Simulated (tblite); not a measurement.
C₇H₉O (doublet state).
Structure used (GFN2-xTB), in Å, numbered top down from 1:
```xyz
17
C7H9O angstrom
C     -1.0124    2.2693   -0.1650
C     -0.4348    1.2985   -0.8435
C     -0.0530   -0.0266   -0.2361
C      1.4440   -0.2042   -0.3410
C      2.2297   -0.4054    0.6985
C     -0.7976   -1.2293   -0.7188
C     -1.2521   -1.4292    0.6743
O     -0.5791   -0.2407    1.0868
H     -1.2732    3.2073   -0.6247
H     -1.2406    2.1502    0.8803
H     -0.1945    1.3858   -1.8939
H      1.8172   -0.1770   -1.3552
H      1.8292   -0.4294    1.6977
H      3.2920   -0.5434    0.5878
H     -0.5771   -1.9263   -1.5008
H     -0.8710   -2.3240    1.1901
H     -2.3337   -1.3634    0.8534
```

Computed geometry: GFN2-xTB, gas phase. This method treats the open shell by occupation alone, without spin polarisation.

Take the most abundant isotopes and a rigid rotor. The values belong to one conformer with, in the numbering `[CH2:1]=[CH:2][C:3]1([CH:4]=[CH2:5])[CH:6][CH2:7][O:8]1`, C1–C2–C3–C4 -119°, C2–C3–C4–C5 122°.

Task: Give the principal moments of inertia and the rotational constants in GHz.

Result: Ia = 195.83, Ib = 232.84, Ic = 323.27 u·Å²; 505379 MHz·u·Å²/I gives 2581, 2170 and 1563 MHz, that is A = 2.5807, B = 2.1705, C = 1.5633 GHz.

Task: Classify the top.

Result: An asymmetric top; Ray's κ = 0.194.

Task: What does the inertial defect say?

Result: Not planar: Δ = Ic − Ia − Ib = -105.41 u·Å². For a rigid frame Δ = −2 Σ m c², so Σ m c² = 52.70 u·Å² lies off the ab plane: 13.03 from hydrogen and 39.68 from heavier atoms. The atom farthest from that plane is 2.01 Å away.

Task: Give the other two planar moments, Paa and Pbb, and the rms extents of the mass along the axes.

Result: Paa = Σ m a² = (Ib + Ic − Ia)/2 = 180.14 and Pbb = Σ m b² = (Ia + Ic − Ib)/2 = 143.13 u·Å². With the mass M = 109.07 u, the rms extents √(P/M) along a, b and c are 1.29, 1.15, 0.70 Å.

Task: List the rotational levels J(Ka,Kc) to J = 3 (MHz).

Result: Above 0(0,0):
J = 1: 1(0,1) 3734, 1(1,1) 4144, 1(1,0) 4751
J = 2: 2(0,2) 10856, 2(1,2) 11004, 2(1,1) 12826, 2(2,1) 14056, 2(2,0) 14402
J = 3: 3(0,3) 21080, 3(1,3) 21116, 3(1,2) 24610, 3(2,2) 25258, 3(2,1) 26581, 3(3,1) 29006, 3(3,0) 29154

Task: Estimate the classical rotational partition function at 10 K, 50 K and 100 K.

Result: Point group C1, symmetry number σ = 1; q = (√π/σ)·√((kT/h)³/(ABC)), k/h = 20836.6 MHz/K: 1800 at 10 K, 20100 at 50 K, 57000 at 100 K.

For this open shell read J as N, the rotation without spin; fine and hyperfine splittings come on top. Its GFN2-xTB frequencies are all real (lowest 57 cm⁻¹). These are rigid-rotor constants of the computed structure; measured ground-state constants (B0) also hold zero-point vibration.

Wall times with 17 atoms in the input: GFN2-xTB harmonic vibrations run, 0.51 s; GFN2-xTB geometry optimisation, 0.56 s. They ran on one thread of Arm Neoverse V1. This isn't a like-for-like benchmark. The hosts were shared with other jobs.
